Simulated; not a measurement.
Th2+, 88 electrons, occupied as [Rn] 5f1 6d1. Calculated with a radial shooting solver on a logarithmic mesh with Libxc functionals: scalar-relativistic Kohn-Sham, exchange-only LDA, spin-polarised, spherical densities, point nucleus; open shells are filled with parallel spins first (spin-orbit coupling, left out, can overturn this in heavy ions).

Normalised radial functions P(r) = r R(r), r in bohr:

```
   r/bohr * 6p up, o 6p down (the largest magnitude, 0.822, reaches the edge; | marks zero, & curves that meet)
0.0006503                             &
0.0008884                             &
 0.001214                             &
 0.001645                             &
 0.002247                             &
  0.00307                             &
 0.004194                             |&
 0.005684                             |&
 0.007765                             |*o
  0.01061                             | &
  0.01438                             |  &
  0.01964                             |   &
  0.02683                             |    &
  0.03637                             |    &
  0.04968                             |  &
  0.06788                           & |
  0.09273                       &     |
   0.1257                      &      |
   0.1717                             &
   0.2346                             |       &
   0.3179                             |        &
   0.4343                          &  |
   0.5933              &              |
   0.8041                    &        |
    1.098                             |           &
    1.501                             |                          &
     2.05                             |                        &
    2.779                             |             o*
    3.796                             |    &
    5.186                             |&
    7.028                             &
    9.601                             &
```

6p up: eigenvalue -33.253 eV, 4 radial nodes at r = 0.0613, 0.174, 0.404, 0.928 bohr, <r> = 1.91 bohr, 90 % of the charge inside 2.75 bohr. 6p down: eigenvalue -32.225 eV, 4 radial nodes at r = 0.0613, 0.174, 0.404, 0.927 bohr, <r> = 1.90 bohr, 90 % of the charge inside 2.73 bohr.

Timing: the calculation behind this needed 0.39 s (wall time) on one thread (processor not recorded).
